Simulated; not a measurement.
All-electron atom: the sulfur ion S+ in [Ne] 3s2 3p3.

Method: scalar-relativistic Kohn-Sham, LDA (Slater exchange, Perdew-Wang correlation), spin-polarised, spherical densities, finite nucleus; open shells are filled with parallel spins first; Fermi nuclear charge, rms radius 3.2611 fm; computed with a radial shooting solver on a logarithmic mesh with Libxc functionals.

Energy parts (hartree):
| part | energy |
|---|---|
| total | -397.47207 |
| kinetic | 398.69451 |
| electron-nucleus | -943.04381 |
| Hartree | 170.85771 |
| exchange-correlation | -23.98048 |

Orbitals (lengths in bohr, moments of r in powers of bohr; r(90%) holds 90 % of the orbital's charge):
orbital  occ.  eigenvalue (hartree)  r(90%)   <1/r>
1s up       1             -88.52782   0.174   15.61
1s down     1             -88.50918   0.174   15.62
2s up       1              -8.17331   0.755   3.054
2s down     1              -8.15244   0.753   3.055
2p up       3              -6.18184   0.740   2.956
2p down     3              -6.15592   0.738   2.957
3s up       1              -1.05471    2.45  0.8470
3s down     1              -0.94239    2.50  0.8392
3p up       3              -0.65674    2.89  0.7245
3p down     0              -0.55327    3.04  0.7029
4s up       0              -0.19950    6.76  0.2907
4s down     0              -0.17911    7.25  0.2692
3d up       0              -0.16891    5.17  0.4179
4p up       0              -0.12423    8.77  0.2283
3d down     0              -0.11581    6.88  0.3280
4p down     0              -0.11264    9.49  0.2104

The highest occupied level is 3p up at -17.871 eV. The density falls to 0.001 e/bohr^3 at r = 3.68 bohr. For comparison, the ionisation energy in NIST's Atomic Spectra Database is 23.338 eV (measured). In exact Kohn-Sham theory the highest level is minus the ionisation energy, but local and semilocal functionals leave it too shallow, through self-interaction and a potential that decays too fast; potentials with the right tail come closer. Spin moment in Bohr magnetons: 3. The electron density at the nucleus is 2933 e/bohr^3 (large components only).

The calculation behind this needed 0.12 s of wall time on one thread (processor not recorded).
